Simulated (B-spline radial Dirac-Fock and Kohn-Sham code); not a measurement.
**Run log: Es²⁺**

ΔSCF core binding energies without Breit or QED terms, calculated with a radial B-spline solver. Keys: rel is the Hamiltonian (dirac, or spin-free x2c and nr, where L3 and M5 stand for the whole 2p and 3d shells), method is hf or an exchange,correlation pair (spin-unpolarised, also for the hole states), nuc the nuclear model, radius_factor scales its radius, rmax is the box in bohr, h the logarithmic mesh step, order the B-spline order, points the quadrature points per cell, c_factor scales the speed of light, and damp, ndamp, maxit and tol steer the iteration. The run stops when the commutator error falls below 10·tol·max(1, Z/10), or the numerical noise floor, and the energy has settled to about 1e-8 Ha; the virial ratio is −V/T.

Input (task.json):

```json
{"items": [{"Z": 99, "q": 2, "cfg": [[1, 0, 2], [2, 0, 2], [2, 1, 6], [3, 0, 2], [3, 1, 6], [3, 2, 10], [4, 0, 2], [4, 1, 6], [4, 2, 10], [4, 3, 14], [5, 0, 2], [5, 1, 6], [5, 2, 10], [5, 3, 11], [6, 0, 2], [6, 1, 6]], "A": 252, "rrms": 5.8505, "do": "settings", "holes": ["K", "L3", "M5"],
  "settings": [{"rel": "dirac", "method": "hf", "nuc": "fermi", "radius_factor": 1.0, "rmax": 45.0, "h": 0.3, "order": 8, "points": 10, "c_factor": 1.0, "maxit": 60, "damp": 0.5, "ndamp": 3, "tol": 0.0001}]}]}
```

Command: `python xray2_run.py task.json out`

Ground-state iterations:

```
iter   energy (Ha)        error
   1   -33937.43529149  4.86e+00
   2   -33945.24606199  6.67e-01
   3   -33951.77697016  1.60e-01
   4   -33952.10712315  5.74e-02
   5   -33952.15009307  2.84e-02
   6   -33952.15418015  1.74e-03
   7   -33952.15428636  4.42e-04
   8   -33952.15429356  3.72e-04
   9   -33952.15429584  4.73e-05
  10   -33952.15429591  9.52e-06
```

The ground state converged in 10 iterations, with total energy -33952.15430 Ha, virial ratio 1.78306 and highest orbital energy -25.02 eV. ΔSCF binding energies: K (1s) 139368.5 eV, L3 (2p3/2) 20477.3 eV, M5 (3d5/2) 4398.1 eV.
